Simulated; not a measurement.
Ra I, 88 electrons, occupied as [Rn] 7p2 (not the ground configuration).

Calculated with a radial shooting solver on a logarithmic mesh with Libxc functionals: scalar-relativistic Kohn-Sham, PBE, spin-unpolarised, spherical densities, finite nucleus; Fermi nuclear charge, rms radius 5.7211 fm.

Energy parts (eV):
| part | energy |
|---|---|
| total | -679271.64 |
| kinetic | 784436.71 |
| electron-nucleus | -1707435.76 |
| Hartree | 255592.66 |
| exchange-correlation | -11865.25 |

Orbitals (lengths in bohr, moments of r in powers of bohr):
orbital  occ.  eigenvalue (eV)       <r^4>
1s          2        -104122.8   2.475e-07
2s          2        -19140.00  0.00003462
2p          6        -16136.62  0.00003024
3s          2        -4750.084    0.001227
3p          6        -3905.830    0.001420
3d         10        -3120.600    0.001092
4s          2        -1167.368     0.02552
4p          6        -890.9765     0.03484
4d         10        -595.0634     0.04480
4f         14        -275.2460     0.05758
5s          2        -244.8587      0.5055
5p          6        -162.3301      0.8440
5d         10         -71.8943       1.975
6s          2         -37.5660       14.13
6p          6         -19.1276       35.40
7p          2          -2.0882        2933

The highest occupied level is 7p at -2.088 eV. The electron density at the nucleus is 4.848e+06 e/bohr^3 (large components only). Summed over all electrons, <r^2> = 146.8 bohr^2, which gives a Langevin (diamagnetic) susceptibility term of -116 x 10^-6 cm^3/mol.

The calculation behind this needed 0.13 s of wall time on one thread (processor not recorded).
